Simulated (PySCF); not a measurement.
C2H6FInO, SMILES [F][In]([CH3])[O]C.

The structure is a stationary point at PBE-D3(BJ)/def2-SVP. The structure was generated by enumeration; whether it is a known compound was not checked. The def2 effective core potentials stand for the cores of In; spin–orbit coupling is left out. The values are those of a single conformer.

Two levels are set side by side: TDDFT-PBE/def2-SVPD (PySCF) and TDDFT-ωB97X/def2-SVPD (PySCF). Vertical, same geometry. The lowest singlet is HOMO→LUMO 100 % with PBE and HOMO→LUMO 84 % with the other functional; states are paired by order. Differences are taken from unrounded values.

| quantity | TDDFT-ωB97X |
|---|---|
| lowest singlet excitation (eV) | 5.23 |
| lowest triplet excitation (TDA) (eV) | 4.83 |
| first bright state (f over 0.05) (eV) | 5.61 |
| its oscillator strength | 0.06 |

Q: What does TDDFT-PBE give, and how far is it from TDDFT-ωB97X? (An estimate is asked for; the answer gives what the named calculation found.)

A: 
```
quantity                               TDDFT-PBE  TDDFT-PBE minus TDDFT-ωB97X
-------------------------------------  ---------  ---------------------------
lowest singlet excitation (eV)              3.72                        -1.51
lowest triplet excitation (TDA) (eV)        3.43                        -1.39
first bright state (f over 0.05) (eV)       4.87                        -0.74
its oscillator strength                     0.13                         0.08
```

Functionals without exact exchange tend to place singlet excitations lower, as here. Differences between two approximate levels are no errors against the true value.

Rough cost on one machine, each run with all the roots and properties that it gave: TDDFT-ωB97X against TDDFT-PBE about 7 times.
